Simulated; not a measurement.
All-electron atom: Tb4+ in [Kr] 4d10 4f7 5s2 5p5.75 5d0.25 (fractional occupations, a model configuration). All-electron calculation, Dirac Kohn-Sham, revPBE, spin-unpolarised, spherical densities, finite nucleus; open shells fill j = l - 1/2 first; Fermi nuclear charge, rms radius 5.06 fm. Program: a radial shooting solver on a logarithmic mesh with Libxc functionals.

X-ray form factor f0, the Fourier transform of the density (f0(0) = 61):

sin(theta)/lambda (1/angstrom),f0 (electrons)
0.05,60.420
0.1,58.769
0.15,56.283
0.2,53.273
0.25,50.041
0.3,46.828
0.4,40.989
0.5,36.159
0.6,32.171
0.8,25.910
1,21.424
1.25,17.800
1.5,15.465
2,11.896

The run behind this took 0.18 s (wall time) on one thread (processor not recorded).
